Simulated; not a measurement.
The numbers below are computed, except where a source is named.
Species: Mt. Configuration: [Rn] 5f14 6d7 7s2 (a chosen configuration; the ground configuration is not known). Level of theory: scalar-relativistic Kohn-Sham, BLYP, spin-unpolarised, spherical densities, finite nucleus; Fermi nuclear charge, rms radius 6.02 fm (estimated from 0.836 A^(1/3) + 0.57 fm) (a radial shooting solver on a logarithmic mesh with Libxc functionals).

Radial electron density D(r) = 4 pi r^2 rho(r):

```
   r/bohr * D(r) (the largest magnitude, 226, reaches the edge; | marks zero)
 0.000542 |      *
 0.000631 |        *
0.0007405 |         *
 0.000862 |           *
 0.001012 |             *
 0.001178 |               *
 0.001382 |                  *
 0.001609 |                     *
 0.001888 |                        *
 0.002216 |                           *
 0.002579 |                              *
 0.003027 |                                 *
 0.003524 |                                    *
 0.004135 |                                      *
 0.004814 |                                        *
 0.005649 |                                        *
 0.006577 |                                        *
 0.007718 |                                       *
 0.009057 |                                     *
  0.01054 |                                   *
  0.01237 |                                  *
   0.0144 |                                  *
   0.0169 |                                     *
  0.01968 |                                         *
  0.02309 |                                               *
  0.02688 |                                                   *
  0.03155 |                                                      *
  0.03702 |                                                     *
   0.0431 |                                                 *
  0.05058 |                                            *
  0.05888 |                                           *
   0.0691 |                                              *
  0.08044 |                                                   *
   0.0944 |                                                      *
   0.1099 |                                                  *
    0.129 |                                          *
   0.1513 |                                    *
   0.1762 |                                     *
   0.2068 |                                        *
   0.2407 |                                        *
   0.2825 |                                *
   0.3288 |                       *
   0.3859 |                *
   0.4492 |                *
   0.5272 |                *
   0.6186 |              *
   0.7202 |           *
   0.8452 |        *
   0.9839 |     *
    1.155 |    *
    1.344 |  *
    1.577 | *
    1.836 | *
    2.155 |*
    2.529 |*
    2.944 *
    3.455 *
    4.022 *
     4.72 *
    5.495 *
    6.448 *
    7.507 *
    8.809 *
```

D(r) has 5 maxima, at r = 0.00569, 0.0326, 0.0944, 0.222, 0.515 bohr, and minima at 0.0129, 0.0579, 0.161, 0.428 bohr, inside which lie 1.78, 10.60, 30.31, 62.85 electrons.

Timing: the run behind this took 0.21 s of wall time on one thread (processor not recorded).
